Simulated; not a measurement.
Program: an electronic-structure code. Geometries: PBE0-D4/def2-TZVP. ΔE: electronic, gas phase. CBS: MP2 limit from def2 TZ/QZ plus the TZ coupled-cluster correction, frozen cores. Functionals use def2-TZVPP. B3LYP here is the variant with VWN-RPA as its local correlation; programs differ in this. For Se outer-core shells are correlated without core-valence functions, which leaves a few kJ/mol of doubt a bond. Scalar relativity is left out up to krypton. One conformer a species, not always the lowest.

Reaction (formal exchange of groups at the Si–Se bond): `SC[SiH2][SeH]` + `CC(O)S` → `SC[SiH2]S` + `CC(O)[SeH]`

`SC[SiH2][SeH]`:

```xyz
10

S     0.524   -1.003    1.698
C     0.215   -0.902   -0.080
Si   -0.785    0.633   -0.498
Se    0.062    2.529    0.431
H     0.885   -2.297    1.730
H    -0.380   -1.758   -0.412
H     1.152   -0.896   -0.641
H    -0.845    0.742   -1.979
H    -2.153    0.529    0.065
H     1.325    2.423   -0.314
```

`CC(O)S`:

```xyz
10

C    -0.874   -0.366    0.325
C     0.339    0.002   -0.502
O     1.538   -0.409    0.113
S     0.445    1.771   -0.847
H    -1.794   -0.046   -0.165
H    -0.923   -1.452    0.467
H    -0.817    0.105    1.309
H     0.250   -0.437   -1.506
H     1.438   -1.332    0.369
H     0.398    2.164    0.437
```

`SC[SiH2]S`:

Z-matrix (Å, degrees):
```
C
Si 1 1.877
S 1 1.812 2 111.7
H 1 1.094 2 108.5 3 -115.8
H 1 1.092 2 112.7 3 125.3
S 2 2.139 1 112.3 3 -55.4
H 2 1.483 1 108.8 3 66.7
H 2 1.487 1 110.3 3 -171.7
H 3 1.344 1 96.4 2 60.8
H 6 1.344 2 94.2 1 77.3
```

`CC(O)[SeH]`:

Z-matrix (Å, degrees):
```
C
C 1 1.511
H 1 1.090 2 111.1
H 1 1.097 2 110.0 3 119.7
H 1 1.092 2 110.5 3 -120.9
O 2 1.406 1 112.3 3 -179.7
Se 2 1.956 1 112.6 3 57.8
H 2 1.098 1 110.2 3 -55.7
H 6 0.963 2 107.9 1 46.9
H 7 1.469 2 94.2 1 53.8
```

```csv
level,ΔE (kJ/mol),difference from CCSD(T)/CBS
PBE0-D4,-2.3,0.9
B3LYP-D4,-4.0,-0.8
ωB97X-V,-2.3,0.9
B2PLYP,-4.0,-0.8
PBE,-3.8,-0.6
r2SCAN,-4.2,-1.0
PBE0,-1.8,1.4
B3LYP,-3.0,0.2
HF/def2-TZVPP,2.2,5.4
MP2/def2-TZVPP,-6.0,-2.8
CCSD/def2-TZVPP,-4.3,-1.1
CCSD(T)/def2-TZVPP,-5.5,-2.3
HF/def2-QZVPP,2.4,5.6
HF/CBS(def2),2.5,5.7
MP2/CBS(def2),-3.7,-0.5
CCSD/CBS(def2),-2.0,1.2
CCSD(T)/CBS,-3.2,0
```

Largest T1 diagnostic among the species: 0.011.

In def2-TZVPP, CCSD(T) changes the Hartree–Fock value by −7.7 kJ/mol (the triples alone add −1.2 kJ/mol) and MP2 changes it by −8.3 kJ/mol.

CCSD(T)/CBS has its own doubt, a few kJ/mol and more with outer-core shells, so smaller differences from it don't rank the levels.

Wall-clock times of runs on species here (10 atoms): PBE0-D4/def2-TZVPP single point (4 runs), 2 to 4.7 s each; B3LYP-D4/def2-TZVPP single point (4 runs), 3 to 7.5 s each; wB97X-V/def2-TZVPP single point (4 runs), 4.9 to 12 s each; PBE0-D4/def2-TZVP relaxation (4 runs), 15 to 41 s each; CCSD(T)/def2-TZVPP single point (4 runs), 35 s to 6.8 min each; PBE0-D4/def2-TZVP vibrational analysis (3 runs), 84 s to 3.1 min each. They ran on 2 to 4 threads of various Arm Neoverse and Intel Xeon processors (where recorded). Some hosts were shared, so the times are rough. The program was a development build.
